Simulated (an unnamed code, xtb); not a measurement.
One start relaxed at several levels (xtb for GFN2-xTB, else the unnamed code in def2-TZVP; the unnamed code runs restricted): Ga2Cl4, start arrangement: direct bond, ends staggered.

```xyz
6

Ga    -0.3770    -0.7992    -0.8412
Ga     0.3770     0.7992     0.8412
Cl    -0.8255    -0.1057    -2.9234
Cl    -0.6207    -2.9600    -0.3035
Cl    -1.1190     1.8670     2.1215
Cl     2.5652     1.1986     1.1053
```
Charge 0, spin multiplicity 1.

Bonds are judged by distance (1.2 times the sum of covalent radii, 1.32 for bridging hydrogen, 1.5 where pieces are held stiffly; atoms across a flat four-ring of two O, N, S or halogen bridges, and doubly bridged s-block atoms, are not joined).

| level | first stationary point | lowering from it (kcal/mol) | final structure | point group | Cl–Ga bonds (Å) | Ga–Ga bonds (Å) | lowest mode (cm⁻¹) | rough cost (core-s, shared machine) |
|---|---|---|---|---|---|---|---|---|
| GFN2-xTB | very flat minimum (lowest mode 5 cm⁻¹; its symmetry is not resolved) | 0.0 | network as at the start; three-dimensional, 5 bonds (4 Cl with 1 neighbour, 2 Ga with 3 neighbours) [Cl][Ga]([Cl])[Ga]([Cl])[Cl] | D2d | 2.107 | 2.517 | 5 | - |
| PBE0-D3(BJ) | very flat minimum (lowest mode 12 cm⁻¹; its symmetry is not resolved) | 0.0 | network as at the start; three-dimensional, 5 bonds (4 Cl with 1 neighbour, 2 Ga with 3 neighbours) [Cl][Ga]([Cl])[Ga]([Cl])[Cl] | D2d | 2.133 | 2.444 | 12 | 300 |

GFN2-xTB: Another start of this set ends 5.24 kcal/mol lower at this level (three-dimensional, 5 bonds (4 Cl with 1 neighbour, 1 Ga with 2 neighbours, 1 Ga with 4 neighbours); Cs).
